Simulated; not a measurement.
As, configuration [Ar] 3d10 4s2 4p3 (the NIST ground configuration).

Method: Dirac Kohn-Sham, exchange-only B88, spin-unpolarised, spherical densities, finite nucleus; open shells are shared between the two j in proportion to 2j + 1; Fermi nuclear charge, rms radius 4.0968 fm; computed with a radial shooting solver on a logarithmic mesh with Libxc functionals.

Energy parts (hartree):
part                   energy
total             -2259.74306
kinetic            2312.12895
electron-nucleus  -5457.04335
Hartree             967.66880
exchange            -82.49747

Orbitals (lengths in bohr, moments of r in powers of bohr):
| orbital | occ. | eigenvalue (hartree) | <r> | <r^2> | small-component weight |
|---|---|---|---|---|---|
| 1s1/2 | 2 | -430.6173 | 0.04549 | 0.002786 | 1.43e-02 |
| 2s1/2 | 2 | -54.58719 | 0.2025 | 0.04843 | 2.78e-03 |
| 2p1/2 | 2 | -48.77620 | 0.1746 | 0.03745 | 2.78e-03 |
| 2p3/2 | 4 | -47.43141 | 0.1783 | 0.03893 | 2.72e-03 |
| 3s1/2 | 2 | -6.94450 | 0.5983 | 0.4129 | 6.49e-04 |
| 3p1/2 | 2 | -4.99305 | 0.6101 | 0.4379 | 5.98e-04 |
| 3p3/2 | 4 | -4.80813 | 0.6208 | 0.4532 | 5.82e-04 |
| 3d3/2 | 4 | -1.47071 | 0.6764 | 0.5793 | 4.55e-04 |
| 3d5/2 | 6 | -1.44392 | 0.6812 | 0.5877 | 4.50e-04 |
| 4s1/2 | 2 | -0.50246 | 1.941 | 4.353 | 8.01e-05 |
| 4p1/2 | 1 | -0.16905 | 2.561 | 7.856 | 4.71e-05 |
| 4p3/2 | 2 | -0.15917 | 2.622 | 8.242 | 4.51e-05 |

The highest occupied level is 4p3/2 at -4.331 eV. Summed over all electrons, <r^2> = 42.74 bohr^2, which gives a Langevin (diamagnetic) susceptibility term of -33.8 x 10^-6 cm^3/mol. The electron density at the nucleus is 3.557e+04 e/bohr^3.

Run time: the run behind this took 0.14 s on one thread (processor not recorded).
